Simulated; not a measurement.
Job for Al(H)(F)2(AsH3) (AlAsF2H4), SMILES [AsH3].[F][AlH][F] (of its parts, which are bonded in the computed structure), neutral, multiplicity 1, B3LYP-D3(BJ)/def2-SVP.

Input:
```yaml
crystal:
  periodic: [false, false, false]
  atoms:
    - {symbol: Al, position_ang: [0.53422574, 1.23709276, 0.18159848]}
    - {symbol: H, position_ang: [1.95255364, 1.00878889, -0.29618182]}
    - {symbol: F, position_ang: [0.27955914, 1.12958265, 1.81276683]}
    - {symbol: F, position_ang: [-0.46140180, 2.11520622, -0.79835799]}
    - {symbol: As, position_ang: [-0.22103399, -1.21918538, -0.30272873]}
    - {symbol: H, position_ang: [0.27156327, -1.80023535, -1.58467260]}
    - {symbol: H, position_ang: [-1.12773809, -2.39372724, -0.06519911]}
    - {symbol: H, position_ang: [0.88939206, -1.86701429, 0.44564183]}
basis:
  gaussian:
    orbitals: def2-SVP
hamiltonian:
  xc: b3lyp
  dispersion: d3bj
relax: {f_tol: 0.002, max_steps: 200}
```

Program output:

```
WARN dft: RAYON_NUM_THREADS=1 ignored (pool sized by the plan → 1); use --threads N
Functional definition: B3LYP
integrals: 0.05 GiB planned
995 factors; integrals over basis functions are off by at most 3.7e-4 eV
mean field: 0.44 GiB planned
mean field evaluation 1: about -72924.5405 eV, gradient 5.1e1 eV
mean field evaluation 2: about -72916.8700 eV, gradient 8.9e1 eV
mean field evaluation 4: about -72928.5793 eV, gradient 1.3e0 eV
mean field evaluation 8: about -72928.5959 eV, gradient 3.2e-2 eV
mean field -72928.59594400 eV, -2680.0764681641 hartree, gradient 4.8e-5 eV, S^2 0.000000; 0 other end points of the search recorded, 0 dependent functions left out
the calculation of the forces begins
reference -72928.59619442 eV, -2680.0764773672 hartree; 34, 34 occupied and 64, 64 virtual orbitals, 995 factors
relax step   1: F+E_penalty+E_count = -72928.86821220 eV  Δ(F+E_penalty+E_count) = +0.000e0 eV  max|allowed force component| = 8.860e-1 eV/Å  Δτ_max = 0.0000 Å  (24 SCF iters, accepted)
these checks for a lower state are left out or cut short: starts, cluster_reference, orbital_swaps, neighbouring_geometries, increment
integrals: 0.05 GiB planned
995 factors; integrals over basis functions are off by at most 4.3e-4 eV
mean field: 0.43 GiB planned
mean field evaluation 16: about -72928.7577 eV, gradient 2.5e-1 eV
mean field -72928.77014970 eV, -2680.0828701055 hartree, gradient 1.8e-5 eV, S^2 0.000000; 0 other end points of the search recorded, 0 dependent functions left out
the calculation of the forces begins
reference -72928.77040264 eV, -2680.0828794011 hartree; 34, 34 occupied and 64, 64 virtual orbitals, 995 factors
relax step   2: F+E_penalty+E_count = -72929.03165164 eV  Δ(F+E_penalty+E_count) = -1.634e-1 eV  max|allowed force component| = 4.600e-1 eV/Å  Δτ_max = 0.1948 Å  (27 SCF iters, accepted)
these checks for a lower state are left out or cut short: starts, cluster_reference, orbital_swaps, neighbouring_geometries, increment
integrals: 0.05 GiB planned
995 factors; integrals over basis functions are off by at most 4.2e-4 eV
mean field: 0.43 GiB planned
mean field -72928.79421041 eV, -2680.0837543205 hartree, gradient 2.3e-5 eV, S^2 0.000000; 0 other end points of the search recorded, 0 dependent functions left out
the calculation of the forces begins
reference -72928.79446362 eV, -2680.0837636257 hartree; 34, 34 occupied and 64, 64 virtual orbitals, 995 factors
relax step   3: F+E_penalty+E_count = -72929.05874398 eV  Δ(F+E_penalty+E_count) = -2.709e-2 eV  max|allowed force component| = 5.816e-1 eV/Å  Δτ_max = 0.1926 Å  (27 SCF iters, accepted)
these checks for a lower state are left out or cut short: starts, cluster_reference, orbital_swaps, neighbouring_geometries, increment
integrals: 0.05 GiB planned
995 factors; integrals over basis functions are off by at most 4.7e-4 eV
mean field: 0.43 GiB planned
mean field evaluation 32: about -72928.8226 eV, gradient 7.6e-5 eV
mean field -72928.82259862 eV, -2680.0847975678 hartree, gradient 9.2e-6 eV, S^2 0.000000; 0 other end points of the search recorded, 0 dependent functions left out
the calculation of the forces begins
reference -72928.82285208 eV, -2680.0848068823 hartree; 34, 34 occupied and 64, 64 virtual orbitals, 995 factors
relax step   4: F+E_penalty+E_count = -72929.08428780 eV  Δ(F+E_penalty+E_count) = -2.554e-2 eV  max|allowed force component| = 3.979e-1 eV/Å  Δτ_max = 0.1081 Å  (28 SCF iters, accepted)
these checks for a lower state are left out or cut short: starts, cluster_reference, orbital_swaps, neighbouring_geometries, increment
integrals: 0.05 GiB planned
995 factors; integrals over basis functions are off by at most 4.7e-4 eV
mean field: 0.44 GiB planned
mean field -72928.87379598 eV, -2680.0866790362 hartree, gradient 2.0e-5 eV, S^2 0.000000; 0 other end points of the search recorded, 0 dependent functions left out
the calculation of the forces begins
reference -72928.87404908 eV, -2680.0866883374 hartree; 34, 34 occupied and 64, 64 virtual orbitals, 995 factors
relax step   5: F+E_penalty+E_count = -72929.13638977 eV  Δ(F+E_penalty+E_count) = -5.210e-2 eV  max|allowed force component| = 1.635e-1 eV/Å  Δτ_max = 0.1998 Å  (27 SCF iters, accepted)
these checks for a lower state are left out or cut short: starts, cluster_reference, orbital_swaps, neighbouring_geometries, increment
integrals: 0.05 GiB planned
995 factors; integrals over basis functions are off by at most 4.8e-4 eV
mean field: 0.44 GiB planned
mean field -72928.89318029 eV, -2680.0873913963 hartree, gradient 1.3e-5 eV, S^2 0.000000; 0 other end points of the search recorded, 0 dependent functions left out
the calculation of the forces begins
reference -72928.89343262 eV, -2680.0874006694 hartree; 34, 34 occupied and 64, 64 virtual orbitals, 995 factors
relax step   6: F+E_penalty+E_count = -72929.15664106 eV  Δ(F+E_penalty+E_count) = -2.025e-2 eV  max|allowed force component| = 1.125e-1 eV/Å  Δτ_max = 0.1999 Å  (28 SCF iters, accepted)
these checks for a lower state are left out or cut short: starts, cluster_reference, orbital_swaps, neighbouring_geometries, increment
integrals: 0.05 GiB planned
995 factors; integrals over basis functions are off by at most 4.9e-4 eV
mean field: 0.44 GiB planned
mean field -72928.89287395 eV, -2680.0873801386 hartree, gradient 1.4e-5 eV, S^2 0.000000; 0 other end points of the search recorded, 0 dependent functions left out
the calculation of the forces begins
reference -72928.89312676 eV, -2680.0873894293 hartree; 34, 34 occupied and 64, 64 virtual orbitals, 995 factors
relax step   7: F+E_penalty+E_count = -72929.15696520 eV  Δ(F+E_penalty+E_count) = -3.241e-4 eV  max|allowed force component| = 2.502e-1 eV/Å  Δτ_max = 0.1471 Å  (28 SCF iters, accepted)
these checks for a lower state are left out or cut short: starts, cluster_reference, orbital_swaps, neighbouring_geometries, increment
integrals: 0.05 GiB planned
995 factors; integrals over basis functions are off by at most 4.6e-4 eV
mean field: 0.44 GiB planned
mean field -72928.89668516 eV, -2680.0875201981 hartree, gradient 7.2e-6 eV, S^2 0.000000; 0 other end points of the search recorded, 0 dependent functions left out
the calculation of the forces begins
reference -72928.89693762 eV, -2680.0875294759 hartree; 34, 34 occupied and 64, 64 virtual orbitals, 995 factors
relax step   8: F+E_penalty+E_count = -72929.16197805 eV  Δ(F+E_penalty+E_count) = -5.013e-3 eV  max|allowed force component| = 3.775e-2 eV/Å  Δτ_max = 0.0332 Å  (28 SCF iters, accepted)
these checks for a lower state are left out or cut short: starts, cluster_reference, orbital_swaps, neighbouring_geometries, increment
integrals: 0.05 GiB planned
995 factors; integrals over basis functions are off by at most 4.6e-4 eV
mean field: 0.44 GiB planned
mean field evaluation 64: about -72928.8853 eV, gradient 9.1e-1 eV
mean field -72928.89762319 eV, -2680.0875546698 hartree, gradient 6.9e-6 eV, S^2 0.000000; 0 other end points of the search recorded, 0 dependent functions left out
the calculation of the forces begins
reference -72928.89787586 eV, -2680.0875639554 hartree; 34, 34 occupied and 64, 64 virtual orbitals, 995 factors
relax step   9: F+E_penalty+E_count = -72929.16239199 eV  Δ(F+E_penalty+E_count) = -4.139e-4 eV  max|allowed force component| = 5.738e-3 eV/Å  Δτ_max = 0.0254 Å  (27 SCF iters, accepted)
these checks for a lower state are left out or cut short: starts, cluster_reference, orbital_swaps, neighbouring_geometries, increment
integrals: 0.05 GiB planned
995 factors; integrals over basis functions are off by at most 4.6e-4 eV
mean field: 0.44 GiB planned
mean field -72928.89783100 eV, -2680.0875623067 hartree, gradient 1.6e-5 eV, S^2 0.000000; 0 other end points of the search recorded, 0 dependent functions left out
the calculation of the forces begins
reference -72928.89808373 eV, -2680.0875715944 hartree; 34, 34 occupied and 64, 64 virtual orbitals, 995 factors
relax step  10: F+E_penalty+E_count = -72929.16244351 eV  Δ(F+E_penalty+E_count) = -5.153e-5 eV  max|allowed force component| = 1.632e-3 eV/Å  Δτ_max = 0.0114 Å  (22 SCF iters, accepted)
these checks for a lower state are left out or cut short: starts, cluster_reference, orbital_swaps, neighbouring_geometries, increment
integrals: 0.05 GiB planned
995 factors; integrals over basis functions are off by at most 4.6e-4 eV
mean field: 0.44 GiB planned
mean field -72928.89786651 eV, -2680.0875636119 hartree, gradient 7.0e-6 eV, S^2 0.000000; 0 other end points of the search recorded, 0 dependent functions left out
the calculation of the forces begins
reference -72928.89811926 eV, -2680.0875729004 hartree; 34, 34 occupied and 64, 64 virtual orbitals, 995 factors
relax step  11: F+E_penalty+E_count = -72929.16243618 eV  Δ(F+E_penalty+E_count) = +7.330e-6 eV  max|allowed force component| = 1.509e-2 eV/Å  Δτ_max = 0.0132 Å  (28 SCF iters, rejected (line search))
these checks for a lower state are left out or cut short: starts, cluster_reference, orbital_swaps, neighbouring_geometries, increment
integrals: 0.05 GiB planned
995 factors; integrals over basis functions are off by at most 4.6e-4 eV
mean field: 0.44 GiB planned
mean field -72928.89789374 eV, -2680.0875646124 hartree, gradient 2.1e-5 eV, S^2 0.000000; 0 other end points of the search recorded, 0 dependent functions left out
the calculation of the forces begins
reference -72928.89814649 eV, -2680.0875739009 hartree; 34, 34 occupied and 64, 64 virtual orbitals, 995 factors
relax step  12: F+E_penalty+E_count = -72929.16245498 eV  Δ(F+E_penalty+E_count) = -1.146e-5 eV  max|allowed force component| = 2.868e-3 eV/Å  Δτ_max = 0.0065 Å  (21 SCF iters, accepted)
these checks for a lower state are left out or cut short: starts, cluster_reference, orbital_swaps, neighbouring_geometries, increment
integrals: 0.05 GiB planned
995 factors; integrals over basis functions are off by at most 4.6e-4 eV
mean field: 0.44 GiB planned
mean field -72928.89790219 eV, -2680.0875649231 hartree, gradient 2.3e-5 eV, S^2 0.000000; 0 other end points of the search recorded, 0 dependent functions left out
the calculation of the forces begins
reference -72928.89815497 eV, -2680.0875742124 hartree; 34, 34 occupied and 64, 64 virtual orbitals, 995 factors
relax step  13: F+E_penalty+E_count = -72929.16245905 eV  Δ(F+E_penalty+E_count) = -4.071e-6 eV  max|allowed force component| = 2.221e-3 eV/Å  Δτ_max = 0.0056 Å  (22 SCF iters, accepted)
these checks for a lower state are left out or cut short: starts, cluster_reference, orbital_swaps, neighbouring_geometries, increment
integrals: 0.05 GiB planned
995 factors; integrals over basis functions are off by at most 4.6e-4 eV
mean field: 0.44 GiB planned
mean field evaluation 96: about -72928.8876 eV, gradient 1.0e-1 eV
mean field -72928.89788905 eV, -2680.0875644403 hartree, gradient 1.3e-5 eV, S^2 0.000000; 0 other end points of the search recorded, 0 dependent functions left out
the calculation of the forces begins
reference -72928.89814182 eV, -2680.0875737291 hartree; 34, 34 occupied and 64, 64 virtual orbitals, 995 factors
relax step  14: F+E_penalty+E_count = -72929.16246031 eV  Δ(F+E_penalty+E_count) = -1.264e-6 eV  max|allowed force component| = 1.435e-3 eV/Å  Δτ_max = 0.0010 Å  (19 SCF iters, accepted)
integrals: 0.05 GiB planned
995 factors; integrals over basis functions are off by at most 4.6e-4 eV
mean field: 0.44 GiB planned
mean field -72928.89788905 eV, -2680.0875644403 hartree, gradient 1.3e-5 eV, S^2 0.000000; 1 other end points of the search recorded, 0 dependent functions left out
the calculation of the forces begins
reference -72928.89814182 eV, -2680.0875737291 hartree; 34, 34 occupied and 64, 64 virtual orbitals, 995 factors
Total energy: -72929.16271308 eV, -2680.0972965436 hartree
Atom 0 at     0.587548     1.258985     0.186678 Å, force     0.000681    -0.001335     0.000238 eV/Å
Atom 1 at     2.084978     1.484664    -0.231593 Å, force     0.000249     0.000794     0.000147 eV/Å
Atom 2 at     0.192758     1.137693     1.810421 Å, force    -0.000079    -0.000033    -0.001435 eV/Å
Atom 3 at    -0.640724     1.785430    -0.823854 Å, force    -0.000510     0.000522     0.000276 eV/Å
Atom 4 at     0.115173    -1.328240    -0.300514 Å, force    -0.000728    -0.000790     0.000569 eV/Å
Atom 5 at     0.194870    -1.907268    -1.696950 Å, force     0.000128     0.000650     0.000499 eV/Å
Atom 6 at    -1.285580    -1.792977     0.031028 Å, force     0.000548     0.000030    -0.000161 eV/Å
Atom 7 at     0.868098    -2.427779     0.417651 Å, force    -0.000288     0.000163    -0.000134 eV/Å
Dipole moment:     0.081496    -0.906478    -0.248848 e Å
```

The calculation finished and met its thresholds.
